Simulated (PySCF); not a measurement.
Deprotonation enthalpy (ΔH): calculation against experiment

Level of theory: ωB97X-D3(BJ)/ma-def2-TZVP single points in PySCF, grid level 2; every species was optimised with PBE0-D3(BJ)/ma-def2-SVP. Zero-point and thermal terms (298.15 K, 1 bar) come from unscaled PBE0-D3(BJ)/ma-def2-SVP harmonic frequencies, with soft modes damped to free rotors in the entropy.

```jsonl
{"molecule": "I (HI)", "computed / kJ/mol": "1323", "measured / kJ/mol": "1315", "difference": "8"}
{"molecule": "acrylic acid, C=CC(=O)O (C3H4O2)", "computed / kJ/mol": "1445", "measured / kJ/mol": "1440", "difference": "5"}
{"molecule": "3-pentanone, CCC(=O)CC (C5H10O)", "computed / kJ/mol": "1557", "measured / kJ/mol": "1530", "difference": "27"}
{"molecule": "propyne, C#CC (C3H4)", "computed / kJ/mol": "1610", "measured / kJ/mol": "1594", "difference": "15"}
{"molecule": "thiophene, c1ccsc1 (C4H4S)", "computed / kJ/mol": "1622", "measured / kJ/mol": "1595", "difference": "27"}
{"molecule": "N-methylmethanimine, C=NC (C2H5N)", "computed / kJ/mol": "1638", "measured / kJ/mol": "1609", "difference": "29"}
{"molecule": "N-ethylmethylamine, CCNC (C3H9N)", "computed / kJ/mol": "1661", "measured / kJ/mol": "1653", "difference": "8"}
{"molecule": "ethylene, C=C (C2H4)", "computed / kJ/mol": "1718", "measured / kJ/mol": "1704", "difference": "14"}
```

Measured values: NIST Chemistry WebBook, evaluated or the median of agreeing entries. Evaluated proton affinities, basicities and acidities carry uncertainties of about 8 kJ/mol, some more. Mean signed difference 16.6 kJ/mol, mean absolute 16.6 kJ/mol, over these rows.

3-pentanone, thiophene, N-methylmethanimine, trifluoroacetaldehyde: the gap is larger than usual, and may come from another state, site, conformer or species, from the functional or basis, or from an outlying measurement.

Q: What do calculation and experiment give for `O=CC(F)(F)F` (C2HF3O)?

A: Computed 1552 kJ/mol, measured 1623 kJ/mol.

Differences come from unrounded values, so a last digit can differ from that of the printed terms.

Cost: 9 timed runs behind this (inputs of 2 to 16 atoms) needed 4.8 s to 18 min of wall time each (median 4 min), on one thread of various AMD EPYC, Arm Neoverse and Intel Xeon processors. The hosts were shared with other jobs.
